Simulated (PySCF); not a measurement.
Compound: C₆H₇FO₂.
Z-matrix (Å and degrees, GFN2-xTB geometry), rows numbered from 1:
```
C 
C   1  1.5300
C   2  1.5272  1  109.11
O   3  1.1965  2  125.31  1    66.61
C   3  1.5168  2  108.82  1  -111.62
C   5  1.5032  3  105.23  2    11.34
O   6  1.1948  5  128.16  3   150.46
C   2  1.5260  1  112.24  3  -116.34
F   8  1.3831  2  109.87  1  -151.65
H   1  1.0870  2  110.41  3  -176.93
H   1  1.0869  2  109.62  3   -56.97
H   1  1.0884  2  110.43  3    62.77
H   2  1.0934  1  109.54  3   120.15
H   5  1.0898  3  113.26  2   136.37
H   5  1.0947  3  108.10  2  -104.45
H   8  1.0937  2  115.05  1   -31.28
```

PySCF, density fitting, gas phase, GFN2-xTB geometry. The standard run uses grid level 2 after a coarse-grid start, the def2-universal JK fitting basis (with tight functions added where the orbital basis needs them), an energy threshold of 1e-9 Eh and DIIS. The changed runs have no coarse-grid stage.

Standard PBE0/pcSseg-1: E = -482.552963 Eh, HOMO -7.510 eV, LUMO -1.718 eV, dipole 1.502 D, 14 cycles (coarse-grid cycles included). What changes at PBE0/pcSseg-1 with: level shift 0.1 Eh, start guess atom?

E = -482.552963 Eh (0.000 mEh), HOMO -7.510 eV (0.000), LUMO -1.718 eV (0.000), dipole 1.502 D (0.000), 11 SCF cycles. The result matches the standard run within 0.02 mEh and 0.003 eV; such settings steer the iterations and don't enter the energy expression.

The cycles:
```
cycle   1  E = -482.2725735932  dE =  2.701e+00  |g| = 1.192e+00  |ddm| = 3.786e+00
cycle   2  E = -482.1631655142  dE =  1.094e-01  |g| = 1.492e+00  |ddm| = 2.394e+00
cycle   3  E = -482.5365954886  dE = -3.734e-01  |g| = 2.605e-01  |ddm| = 1.312e+00
cycle   4  E = -482.5527638256  dE = -1.617e-02  |g| = 2.926e-02  |ddm| = 2.352e-01
cycle   5  E = -482.5529208468  dE = -1.570e-04  |g| = 1.353e-02  |ddm| = 4.920e-02
cycle   6  E = -482.5529611340  dE = -4.029e-05  |g| = 2.759e-03  |ddm| = 1.347e-02
cycle   7  E = -482.5529626287  dE = -1.495e-06  |g| = 1.168e-03  |ddm| = 3.336e-03
cycle   8  E = -482.5529628750  dE = -2.463e-07  |g| = 3.258e-04  |ddm| = 1.307e-03
cycle   9  E = -482.5529629017  dE = -2.667e-08  |g| = 1.285e-04  |ddm| = 5.258e-04
cycle  10  E = -482.5529629063  dE = -4.568e-09  |g| = 4.026e-05  |ddm| = 1.829e-04
cycle  11  E = -482.5529629069  dE = -6.232e-10  |g| = 1.558e-05  |ddm| = 7.571e-05
```

Cost: of two timed runs behind this (PBE0/pcSseg-1 NMR shielding; inputs of 16 atoms), the shorter took 21 s of wall time and the longer 23 s, on one thread of Arm Neoverse V2. The hosts were shared, so the times are rough.
